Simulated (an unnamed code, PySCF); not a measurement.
fluoronium with 1 HF (F2H3), SMILES F.[FH2+] (of its parts, which are bonded in the computed structure), charge +1, multiplicity 1. Atoms are numbered in the order given.

```xyz
5

F      0.1451     0.8420    -0.7963
H     -0.6006     1.1321    -1.3027
H     -0.0167     0.0209    -0.0040
F     -0.1784    -0.8002     0.7882
H      0.5670    -1.0896     1.2954
```
Charge +1, spin multiplicity 1.

Geometry: ωB97X-D3(BJ)/def2-TZVP.

Two levels are set side by side: PBE-D3(BJ)/def2-TZVP (unnamed code) and ωB97X-D3(BJ)/def2-TZVP (PySCF). Each level has its own optimised geometry; the coordinates shown are those of the second. Frequencies come from the Hessian of PySCF at each geometry. Differences are taken from unrounded values.

```json
[
 {"quantity": "mean bond length (Å)", "ωB97X-D3(BJ)": "0.947"},
 {"quantity": "bond F1–H2 (Å)", "ωB97X-D3(BJ)": "0.947"},
 {"quantity": "bond F4–H5 (Å)", "ωB97X-D3(BJ)": "0.947"},
 {"quantity": "highest harmonic wavenumber (cm⁻¹)", "ωB97X-D3(BJ)": "3788"},
 {"quantity": "mean harmonic wavenumber (cm⁻¹)", "ωB97X-D3(BJ)": "1503"},
 {"quantity": "zero-point energy (kcal/mol)", "ωB97X-D3(BJ)": "19.33"}
]
```

Task: What does PBE-D3(BJ) give, and how far is it from ωB97X-D3(BJ)? (An estimate is asked for; the answer gives what the named calculation found.)

Result: 
```json
[
 {"quantity": "mean bond length (Å)", "PBE-D3(BJ)": "0.957", "PBE-D3(BJ) minus ωB97X-D3(BJ)": "0.010"},
 {"quantity": "bond F1–H2 (Å)", "PBE-D3(BJ)": "0.957", "PBE-D3(BJ) minus ωB97X-D3(BJ)": "0.010"},
 {"quantity": "bond F4–H5 (Å)", "PBE-D3(BJ)": "0.957", "PBE-D3(BJ) minus ωB97X-D3(BJ)": "0.010"},
 {"quantity": "highest harmonic wavenumber (cm⁻¹)", "PBE-D3(BJ)": "3639", "PBE-D3(BJ) minus ωB97X-D3(BJ)": "-149"},
 {"quantity": "mean harmonic wavenumber (cm⁻¹)", "PBE-D3(BJ)": "1469", "PBE-D3(BJ) minus ωB97X-D3(BJ)": "-33"},
 {"quantity": "zero-point energy (kcal/mol)", "PBE-D3(BJ)": "18.91", "PBE-D3(BJ) minus ωB97X-D3(BJ)": "-0.43"}
]
```

GGA bonds tend to be longer and softer than those of functionals with exact exchange. Differences between two approximate levels are no errors against the true value.
